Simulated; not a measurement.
`C[SiH](N)[GaH2]` + `[OH][AlH2]` → `[AlH2][O][GaH2]` + `C[SiH2]N` at 600 K and 1 bar (cleavage of the Ga–Si bond).

Computed with an electronic-structure code on PBE0-D4/def2-TZVP structures; ΔE is electronic, products minus reactants. CCSD(T)/CBS is the MP2 limit (def2-TZVPP, def2-QZVPP) plus CCSD(T) − MP2 in def2-TZVPP, frozen cores. This one scheme is used for every species. For Ga outer-core shells are correlated without core-valence functions, which leaves a few kJ/mol of doubt a bond. Scalar relativity is left out up to krypton. One conformer a species, not always the lowest.

```
          species  CCSD(T)/CBS energy (Eh)  H − E (kJ/mol)  S (J/(mol·K))
`C[SiH](N)[GaH2]`              -2310.60928           295.4          484.2
     `[OH][AlH2]`               -319.03157           103.2          300.4
`[AlH2][O][GaH2]`              -2243.58748           131.4          400.6
       `C[SiH2]N`               -386.08232           261.1          384.5
```

H − E and S are ideal-gas, rigid-rotor, harmonic terms from PBE0-D4/def2-TZVP, for one conformer and one mirror image of each species. 1 Eh = 2625.50 kJ/mol, R = 8.31446 J/(mol·K).

Problem. By hand: ΔE, ΔH, ΔS and ΔG.

Solution. ΔE = (-2243.58748) + (-386.08232) − (-2310.60928) − (-319.03157) = -0.02895 Eh = -76.0 kJ/mol. Δ(H − E) = 131.4 + 261.1 − 295.4 − 103.2 = -6.1, so ΔH = -82.1 kJ/mol. ΔS = 400.6 + 384.5 − 484.2 − 300.4 = 0.5 J/(mol·K). ΔG = -82.1 − 600 × (0.5)/1000 = -82.4 kJ/mol.

Problem. By hand: the equilibrium constant, and the temperature at which ΔG would vanish if ΔH and ΔS stayed fixed.

Solution. log₁₀ K = −ΔG/(RT ln 10) = 7.2. ΔH and −TΔS have one sign here, so there is no such temperature.

The number of gas molecules stays the same, so ΔS is small and ΔH decides. A doubt of 5 kJ/mol in ΔE shifts log₁₀ K by 0.4 here. Other conformers and mirror images would add mixing entropy, several J/(mol·K) or more a flexible species. These are equilibria of isolated gas molecules and say nothing of rates. Largest T1 diagnostic: 0.015 (customary marks: 0.02 for closed shells, 0.045 for open ones).

ΔS is within the doubt of such terms, so its sign, and with it that verdict, could turn.

Wall-clock times of runs on species here (5 to 12 atoms): PBE0-D4/def2-TZVPP single point (4 runs), 0.7 to 4.2 s each on 2 to 4 threads; MP2/def2-QZVPP single point (3 runs), 12 to 30 s each on 2 to 4 threads; PBE0-D4/def2-TZVP relaxation (4 runs), 2.9 to 64 s each on 2 to 4 threads; CCSD(T)/def2-QZVPP single point, 30 s on 2 threads; CCSD(T)/def2-TZVPP single point (4 runs), 2.9 s to 3.9 min each on 2 to 4 threads; PBE0-D4/def2-TZVP vibrational analysis (4 runs), 22 s to 2.8 min each on 2 to 4 threads. They ran on Arm Neoverse V1 or Arm Neoverse V2 (where recorded). Some hosts were shared, so the times are rough. The program was a development build.
